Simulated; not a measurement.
Ideal-gas functions of C$_{2}$H$_{2}$F$_{2}$Si, SMILES `FC1=C(F)[SiH2]1` at 400 K and 1 bar, from a frequency run at PBE0-D4/def2-TZVP.

Molar mass 92.12 g/mol, point group C2v (symmetry number 2), electronic degeneracy 1, moments of inertia 116.363, 121.754, 232.143 u Å². Harmonic wavenumbers (cm⁻¹, unscaled): 246, 252, 358, 485, 626, 653, 663, 704, 835, 993, 1057, 1289, 1812, 2224, 2230.

Use S(trans) = R[1.5 ln M + 2.5 ln T − 1.1517]; rotational temperatures θ = 24.2544 K / I; S(rot) = R[ln(√π/σ · √(T³/θAθBθC)) + 1.5]; for each mode x = 1.438777 ν̃/T, S = R[x/(eˣ − 1) − ln(1 − e⁻ˣ)] and H = RT x/(eˣ − 1); 1 cm⁻¹ = 0.0119627 kJ/mol; R = 8.31446 J/(mol·K).

By hand: the entropy, in J/(mol·K).

Translation 171.4. Rotation: θ = 0.2084, 0.1992, 0.1045 K, giving 108.8. Vibration, mode by mode: 9.60, 9.41, 6.76, 4.67, 3.13, 2.90, 2.82, 2.51, 1.73, 1.10, 0.91, 0.46, 0.09, 0.03, 0.02, in all 46.1. Electronic 0.0. Sum 326.3 J/(mol·K).

By hand: H − E and G − E in kJ/mol, counted from the electronic energy.

Zero-point energy ½ × 14427 × 0.0119627 = 86.3; thermal vibration 11.6; translation, rotation and pV give 4 RT = 13.3. H − E = 111.2 kJ/mol, and G − E = 111.2 − 400 × 326.3/1000 = -19.3 kJ/mol.

Vibration gives 14 % of the entropy.

Wall-clock times of runs on this molecule (7 atoms): PBE0-D4/def2-TZVP relaxation, 25 s; PBE0-D4/def2-TZVP vibrational analysis, 66 s. They ran on 2 threads of Arm Neoverse V2. The hosts were shared, so the times are rough. The program was a development build.
